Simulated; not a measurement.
Results of a calculation; reference values are marked as such.
Species: U52+. Configuration: [Kr] 4d4.

Code: a radial shooting solver on a logarithmic mesh with Libxc functionals. Model: scalar-relativistic Kohn-Sham, PBE, spin-polarised, spherical densities, finite nucleus; open shells are filled with parallel spins first (spin-orbit coupling, left out, can overturn this in heavy ions); Fermi nuclear charge, rms radius 5.8571 fm.

Energy parts (hartree):
part                       energy
total                 -25975.3005
kinetic                30839.0189
electron-nucleus      -61556.8403
Hartree                 5103.3244
exchange-correlation    -360.8034

Orbitals (lengths in bohr, moments of r in powers of bohr; <r^-3> diverges for s and p1/2; r(max) is where P^2 peaks):
\begin{tabular}{lrrrrrr}
orbital & occ. & eigenvalue (hartree) & r(max) & <1/r> & <r^4> & <r^-3> \\ \hline
1s up & 1 & -4359.821 & 0.008131 & 122.5 & 1.961e-07 & - \\
1s down & 1 & -4359.817 & 0.008131 & 122.5 & 1.961e-07 & - \\
2s up & 1 & -896.4150 & 0.04831 & 28.91 & 0.00002677 & - \\
2s down & 1 & -896.1901 & 0.04831 & 28.91 & 0.00002676 & - \\
2p up & 3 & -762.1738 & 0.04126 & 24.16 & 0.00002430 & 47530 \\
2p down & 3 & -761.9808 & 0.04126 & 24.17 & 0.00002430 & 47550 \\
3s up & 1 & -297.8529 & 0.1361 & 10.78 & 0.0009010 & - \\
3s down & 1 & -297.7398 & 0.1361 & 10.78 & 0.0008990 & - \\
3p up & 3 & -260.3000 & 0.1385 & 9.454 & 0.001052 & 11860 \\
3p down & 3 & -260.1730 & 0.1385 & 9.457 & 0.001049 & 11870 \\
3d up & 5 & -228.5296 & 0.1129 & 8.768 & 0.0007905 & 1322 \\
3d down & 5 & -228.3378 & 0.1130 & 8.768 & 0.0007886 & 1322 \\
4s up & 1 & -137.1348 & 0.2904 & 5.146 & 0.01340 & - \\
4s down & 1 & -136.5678 & 0.2903 & 5.145 & 0.01343 & - \\
4p up & 3 & -123.4259 & 0.3051 & 4.640 & 0.01656 & 3948 \\
4p down & 3 & -122.8699 & 0.3050 & 4.636 & 0.01663 & 3940 \\
4d up & 4 & -110.8166 & 0.2997 & 4.318 & 0.01704 & 433.1 \\
4d down & 0 & -110.2592 & 0.2996 & 4.316 & 0.01712 & 432.8 \\
\end{tabular}

The highest occupied level is 4d up at -3015.5 eV. The electron density at the nucleus is 6.767e+06 e/bohr^3 (large components only). Summed over all electrons, <r^2> = 1.731 bohr^2, which gives a Langevin (diamagnetic) susceptibility term of -1.37 x 10^-6 cm^3/mol. The spin density at the nucleus is -134.6 e/bohr^3 (1s -13.1, 2s -131.3, 3s -4.0, 4s 13.8). Spin moment in Bohr magnetons: 4. For comparison, the ionisation energy in NIST's Atomic Spectra Database is 3073 eV (theoretical). In exact Kohn-Sham theory the highest level is minus the ionisation energy; the functional's error, spin-orbit coupling or QED terms that a run lacks, the filling of open shells and the uncertainty of a tabulated value can all part the two. The density falls to 0.001 e/bohr^3 at r = 0.85 bohr.

Timing: the calculation behind this took 0.2 s on one thread (processor not recorded).
